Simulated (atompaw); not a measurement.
# Building the PAW (atompaw) potential for Ar (Z = 18) (PBE, scalar-relativistic).

Input for atompaw 4.2.0.5:

```
Ar 18
GGA-PBE scalarrelativistic loggrid 1500 logderivrange -25 5 301
3 3 0 0 0 0
3 1 5
0 0 0
c
v
v
v
v
1
0.65 0.60 0.65 0.40
n
n
custom rrkj gramschmidtortho sinc
2 -0.5 vpsmatchnc
0.45
0.65
0.40
0.65
PWSCFOUT
UPFDX 0.0125d0 UPFXMIN -7.d0 UPFZMESH 18.d0
END
```

Command:

```bash
atompaw < Ar.input > Ar.log
```

Output (summary file):

```
Completed calculations for Ar (AE)

 Exchange-correlation type: GGA, Perdew-Burke-Ernzerhof

 Radial integration grid is logarithmic
 r0 =   4.4816477E-04 h =   8.0669659E-03   n =      1500 rmax =   8.0000000E+01

 Scalar relativistic calculation

 AEatom converged in  23 iterations
   nz     =  18.00
   delta  =       5.501461064755E-17

 All Electron Orbital energies:
  n  l      occupancy      energy
  1  0      2.0000000E+00 -2.3038508E+02
  2  0      2.0000000E+00 -2.2849781E+01
  3  0      2.0000000E+00 -2.6972108E+00
  2  1      6.0000000E+00 -1.7920276E+01
  3  1      5.0000000E+00 -1.6257224E+00

 Total energy
   Total                    :    -1057.27955350663819

 ---
 Completed calculations for Ar (SC)

 Exchange-correlation type: GGA, Perdew-Burke-Ernzerhof

 Radial integration grid is logarithmic
 r0 =   4.4816477E-04 h =   8.0669659E-03   n =      1500 rmax =   8.0000000E+01

 Scalar relativistic calculation

 SCatom converged in   2 iterations
   nz     =  18.00
   delta  =       2.485963086984E-18

 Valence Electron Orbital energies:
  n  l      occupancy      energy
   2  0      2.0000000E+00 -2.2849781E+01
   3  0      2.0000000E+00 -2.6972108E+00
   2  1      6.0000000E+00 -1.7920276E+01
   3  1      5.0000000E+00 -1.6257224E+00

 Total energy
   Total                    :    -1057.27955351410333
   Valence                  :     -450.91242111721635

 PAW parameters:
       lmax =            1
         rc =   0.65274693384869742
        irc =          904
   rc_shape =   0.60212325581324266
    rc_vloc =   0.65274693384869742
    rc_core =   0.40211737094088368
   Vloc: VPS match (norm-conservation) with l= 2;e=  -5.0000E-01
   Projector type: RRKJ pseudization + Gram-Schmidt ortho.
   Sinc^2 compensation charge shape zeroed at   6.0212E-01

 Number of basis functions     4
 No.   n  nodes  l      Energy         Cp coeff         Occ
  1    2    1    0   -0.2284978E+02  0.1000000E+01  0.2000000E+01
  2    3    2    0   -0.2697211E+01 -0.8996221E-01  0.2000000E+01
  3    2    0    1   -0.1792028E+02  0.1000000E+01  0.6000000E+01
  4    3    1    1   -0.1625722E+01  0.6021681E+00  0.5000000E+01

 Eigenvalues of overlap operator (in the basis of projectors):
    1        8.03703170E-02
    2        3.95530066E-01
    3        2.56473679E+00
    4        4.72361983E+01

 Orbital leakage outside PAW augmentation regions
   orb  is_core?  %out_of_sphere
   1 0    T           0.00
   2 0    F           9.54
   3 0    F          94.41
   2 1    F           8.24
   3 1    F          95.44

 Summary of PAW energies
   Total valence energy     :   -450.91178488013247
   Smooth energy            :    344.57211356724713
   One center               :   -795.48389844737960
   Smooth kinetic           :    324.15847119916242
   Vloc energy              :   -113.92875363090351
   Smooth exch-corr         :    -38.68683139502344
   One-center xc            :    -22.12917059180409
```

The run took about 0.61 s on one core of a shared server CPU.
